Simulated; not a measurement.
The numbers below are computed, except where a source is named.
Bk4+, 93 electrons, occupied as [Hg] 5f7 6p5 6f1 (not the ground configuration).

Code: a radial shooting solver on a logarithmic mesh with Libxc functionals. Model: scalar-relativistic Kohn-Sham, RPBE, spin-polarised, spherical densities, finite nucleus; open shells are filled with parallel spins first (spin-orbit coupling, left out, can overturn this in heavy ions); Fermi nuclear charge, rms radius 5.82 fm (estimated from 0.836 A^(1/3) + 0.57 fm).

Energy parts (Ry):
total: -64088.9003
kinetic: 77077.7787
electron-nucleus: -163446.4095
Hartree: 23317.8304
exchange-correlation: -1038.0999

Orbitals (lengths in bohr, moments of r in powers of bohr):
orbital  occ.  eigenvalue (Ry)      <r>       <r^4>   <1/r>      <r^2>
1s up       1        -9710.310  0.01260   1.471e-07   135.3  0.0002247
1s down     1        -9710.307  0.01260   1.471e-07   135.3  0.0002247
2s up       1        -1856.707  0.05284  0.00001959   31.93   0.003332
2s down     1        -1856.703  0.05284  0.00001959   31.93   0.003332
2p up       3        -1513.615  0.05000  0.00001887   25.86   0.003069
2p down     3        -1513.610  0.04999  0.00001887   25.86   0.003069
3s up       1        -479.6699   0.1365   0.0006890   11.71    0.02136
3s down     1        -479.5959   0.1365   0.0006889   11.71    0.02135
3p up       3        -385.5793   0.1419   0.0008569   10.02    0.02340
3p down     3        -385.5007   0.1419   0.0008567   10.02    0.02340
3d up       5        -310.3339   0.1295   0.0006667   9.236    0.01958
3d down     5        -310.2721   0.1295   0.0006665   9.237    0.01958
4s up       1        -128.8245   0.2938     0.01353   5.129    0.09739
4s down     1        -128.7764   0.2939     0.01354   5.128    0.09741
4p up       3        -98.13807   0.3188     0.01931   4.449     0.1153
4p down     3        -98.09820   0.3188     0.01930   4.448     0.1153
4d up       5        -69.50385   0.3298     0.02389   4.016     0.1250
4d down     5        -69.45912   0.3297     0.02384   4.016     0.1249
4f up       7        -40.01318   0.3214     0.02528   3.678     0.1203
4f down     7        -39.94162   0.3213     0.02517   3.678     0.1201
5s up       1        -32.31925   0.6018      0.2284   2.351     0.4046
5s down     1        -32.08946   0.6000      0.2257   2.360     0.4023
5p up       3        -22.60912   0.6796      0.3809   2.012     0.5180
5p down     3        -22.31447   0.6772      0.3756   2.022     0.5143
5d up       5        -12.97390   0.7861      0.7320   1.689     0.7005
5d down     5        -12.62072   0.7828      0.7227   1.699     0.6950
6s up       1         -7.75977    1.282       4.687   1.036      1.828
6s down     1         -7.38453    1.293       4.887   1.025      1.861
6p up       3         -5.25860    1.540       9.973  0.8418      2.645
6p down     2         -4.95191    1.567       10.81  0.8245      2.741
5f up       7         -4.12481    1.088       3.488   1.196      1.396
5f down     0         -3.74203    1.102       3.848   1.190      1.442
6d up       0         -2.91403    2.067       34.47  0.6156      4.808
6d down     0         -2.72353    2.137       39.03  0.5908      5.129
7s up       0         -2.67245    2.749       96.33  0.4664      8.369
7s down     0         -2.55925    2.775       98.13  0.4597      8.501
7p up       0         -2.03617    3.342       207.6  0.3794      12.35
6f up       1         -1.36533    3.671       333.7  0.3407      15.10
7f up       0         -0.81266    6.508        3132  0.2083      47.78

The highest occupied level is 6f up at -18.576 eV. The configuration is held as typed, so some empty levels lie below it. The density falls to 0.001 e/bohr^3 at r = 4.39 bohr.

Timing: the run behind this took 0.37 s on one thread (processor not recorded).
